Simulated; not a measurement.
The numbers below are computed, except where a source is named.
The americium ion Am65+, configuration [Ar] 3d10 4s2. Code: a radial shooting solver on a logarithmic mesh with Libxc functionals. Model: Dirac Kohn-Sham, relativistic LDA (MacDonald-Vosko exchange, VWN5 correlation), spin-unpolarised, spherical densities, finite nucleus; Fermi nuclear charge, rms radius 5.9048 fm.

Unscreened Slater integrals over Kohn-Sham orbitals (eV). Large and small components are both included.

integral          value
F0(4s1/2,4s1/2)  89.629
F0(4s1/2,3d5/2)  111.36
G2(4s1/2,3d5/2)  11.192
F0(4s1/2,3d3/2)  112.27
G2(4s1/2,3d3/2)  10.949
F0(4s1/2,3p3/2)  109.06
G1(4s1/2,3p3/2)  11.775
F0(3d5/2,3d5/2)  188.03
F2(3d5/2,3d5/2)  96.922
F4(3d5/2,3d5/2)  62.626
F0(3d5/2,3d3/2)  191.73
F2(3d5/2,3d3/2)  97.997
G2(3d5/2,3d3/2)  94.801
G4(3d5/2,3d3/2)  61.207
F0(3d5/2,3p3/2)  174.52
F2(3d5/2,3p3/2)  83.127
G1(3d5/2,3p3/2)  87.139
G3(3d5/2,3p3/2)  58.548
F0(3d3/2,3d3/2)  195.75
F2(3d3/2,3d3/2)  99.455
F0(3d3/2,3p3/2)  177.44
F2(3d3/2,3p3/2)  82.643
G1(3d3/2,3p3/2)  84.297
G3(3d3/2,3p3/2)  56.607
F0(3p3/2,3p3/2)  166.84
F2(3p3/2,3p3/2)  82.476

The run behind this needed 0.08 s (wall time) on one thread (processor not recorded).
